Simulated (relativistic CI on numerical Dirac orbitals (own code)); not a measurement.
# Sensitivity of the levels of Db16+ to α and to the nuclear radius

These numbers are calculated, not measured: Dirac-Coulomb-Breit CI, separate exchange-only KLI orbitals for each configuration, derivatives by finite differences, unscaled Slater integrals, QED left out (own radial code, finite nucleus).

Configuration list (outside the closed core [Xe] 4f14 5d10): 5f⁸6s²6p, 5f¹⁰6s. The list is cut by size and lacks configurations that can hold low levels.

With x = (α/α₀)² − 1 an excitation energy changes as ω = ω₀ + qx; K = 2q/ω₀ is the relative enhancement. Terms are leading LS components, so labels can repeat. The field-shift factor is F = δν/δ⟨r²⟩ for the transition from the lowest level.

Lowest level 5f⁸6s²6p ⁶F°11/2.

```
           Level  ω₀ (cm⁻¹)  q (cm⁻¹)       K  F (GHz/fm²)
5f⁸6s²6p ⁶G°13/2     8488.8      5060    1.19        -9.16
 5f⁸6s²6p ⁶D°7/2     8773.3     -2249  -0.513        -3.06
 5f⁸6s²6p ⁸F°9/2    13307.2     11270    1.69         6.73
 5f⁸6s²6p ⁴F°9/2    16325.0      4822   0.591        -1.32
 5f⁸6s²6p ⁸G°3/2    20706.3      5978   0.577         2.91
 5f⁸6s²6p ⁸G°5/2    21199.4     15670    1.48         11.7
5f⁸6s²6p ⁶G°11/2    25448.0     11020   0.866         4.93
 5f⁸6s²6p ⁴D°5/2    27563.2      9046   0.656         -4.4
 5f⁸6s²6p ⁸G°1/2    27956.7     19090    1.37         16.2
 5f⁸6s²6p ⁸G°7/2    29571.8     15970    1.08         7.52
 5f⁸6s²6p ⁶F°3/2    35486.0     23180    1.31         6.18
5f⁸6s²6p ⁶F°11/2    36439.9     19820    1.09         -1.1
5f⁸6s²6p ⁴L°13/2    36455.3      5261   0.289         2.43
 5f⁸6s²6p ⁶D°1/2    37354.4     27120    1.45       -0.961
 5f⁸6s²6p ⁸F°7/2    40083.2     30250    1.51         18.5
 5f⁸6s²6p ⁴I°9/2    43234.5     10050   0.465         8.55
5f⁸6s²6p ⁴I°15/2    46167.6      9545   0.413         10.5
 5f⁸6s²6p ⁶P°7/2    47037.1     17300   0.735         9.33
5f⁸6s²6p ⁴L°19/2    47067.4     14170   0.602         9.79
5f⁸6s²6p ⁴M°21/2    47804.2     13300   0.557         8.76
5f⁸6s²6p ⁶I°11/2    49553.2     15820   0.638         13.7
5f⁸6s²6p ⁴H°13/2    49726.2     17260   0.694         4.08
5f⁸6s²6p ⁶L°17/2    50065.3     13070   0.522         13.4
```

At this charge energies of transitions that change n are usually good to better than 1 %, and those within a shell (Δn = 0) to a few per cent. Terms inside the open d or f shell come out 10 to 20 % too wide with unscaled integrals.
